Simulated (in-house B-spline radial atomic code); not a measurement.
Settings and results of a run for At6+. Computed with a B-spline radial code for spherical atoms: scalar-relativistic (X2C) OLYP, spin-polarised, spherical fractional occupations, Fermi nucleus of rms radius 5.53912 fm.

Command:
```bash
python run_scf.py task.json out
```
Settings (nuclear radius in fm, mass in u):
```
Z                85
configuration    [Xe] 4f14 5d10 6s1
hamiltonian      x2c
method           optx,lyp
spin_polarised   True
nucleus          fermi
rms_radius       5.53912
atomic_mass      209.98715
speed_of_light   137.035999084
```

Output (hartree, bohr):
```
 radial grid: 68 intervals, B-splines of order 8, outer radius 28.6567 bohr

 iter        energy (Eh)    residual
    1      -22865.719221    9.81e-01
    2      -22871.241009    3.51e-01
    3      -22873.495389    8.16e-02
    4      -22873.595309    2.60e-02
    5      -22873.604576    9.44e-03
    6      -22873.606343    6.17e-04
    7      -22873.606347    3.02e-04
    8      -22873.606349    1.58e-05
    9      -22873.606349    1.54e-06
   10      -22873.606349    7.78e-08

 total energy                    -22873.60635
 kinetic                           27003.6313
 electron-nucleus                 -58012.9282
 Hartree                            8562.6404
 exchange-correlation               -426.9499

 orbital      occ     eigenvalue          <r>       <r^2>       <1/r>       r_max
 1s up      1.000     -3511.4654    0.0143992  0.00029571     121.191    0.008268
 1s down    1.000     -3511.4626    0.0143992 0.000295711     121.191    0.008268
 2s up      1.000      -638.9264    0.0633756  0.00482628     28.6962     0.05413
 2s down    1.000      -638.9252    0.0633756  0.00482629     28.6961     0.05413
 2p up      3.000      -547.2185    0.0580966   0.0041482     22.3036      0.0448
 2p down    3.000      -547.2175    0.0580967   0.0041482     22.3035      0.0448
 3s up      1.000      -157.9603       0.1653   0.0314125      10.232      0.1535
 3s down    1.000      -157.9591       0.1653   0.0314125      10.232      0.1535
 3p up      3.000      -131.7844     0.167441   0.0326351     8.55884      0.1537
 3p down    3.000      -131.7832     0.167441    0.032635     8.55884      0.1537
 3d up      5.000      -104.8563     0.152688   0.0272813     7.84864      0.1255
 3d down    5.000      -104.8553     0.152688   0.0272812     7.84865      0.1255
 4s up      1.000       -39.2059     0.363151    0.149014      4.2867       0.344
 4s down    1.000       -39.2042     0.363142    0.149006     4.28677       0.344
 4p up      3.000       -30.5689     0.387028    0.170335     3.67375      0.3629
 4p down    3.000       -30.5670     0.387013     0.17032     3.67389      0.3629
 4d up      5.000       -20.5552      0.40613    0.190247     3.26713      0.3687
 4d down    5.000       -20.5529     0.406107    0.190226     3.26731      0.3687
 5s up      1.000        -9.4144     0.788106    0.695063     1.80174      0.7366
 5s down    1.000        -9.4111     0.787786    0.694287     1.80198      0.7367
 5p up      3.000        -6.8969     0.888869    0.887942     1.52029       0.817
 5p down    3.000        -6.8914     0.887337    0.884413     1.52236       0.817
 4f up      7.000        -9.7820     0.417034    0.206356      2.8872      0.3271
 4f down    7.000        -9.7795        0.417    0.206317     2.88739      0.3271
 5d up      5.000        -3.9976       1.0919     1.35614     1.19916      0.9604
 5d down    5.000        -3.9801      1.08655     1.34325     1.20564      0.9585
 6s up      1.000        -3.0034      1.73263     3.33647     0.76504       1.614

 Slater integrals (Eh)
   F0(5d up,5d up)               0.823997
   F2(5d up,5d up)               0.437406
   F4(5d up,5d up)               0.295803
   F0(5d up,5d down)             0.826085
   F2(5d up,5d down)             0.438687
   F4(5d up,5d down)             0.296805
   F0(5d up,6s up)               0.603193
   G2(5d up,6s up)               0.120869
   F0(5d down,5d down)           0.828192
   F2(5d down,5d down)           0.439998
   F4(5d down,5d down)           0.297834
   F0(5d down,6s up)             0.603808
   F0(6s up,6s up)               0.518345
```

Cost of the run: 0.36 s on 1 thread of Arm Neoverse V2 (shared host).

One-electron X2C: radii and densities carry no picture-change correction, so inner-shell <1/r> comes out high (for 1s by about 2 % at Z = 33, 5 % at 54, 10 % at 75, 30 % at 118) and <r> low.
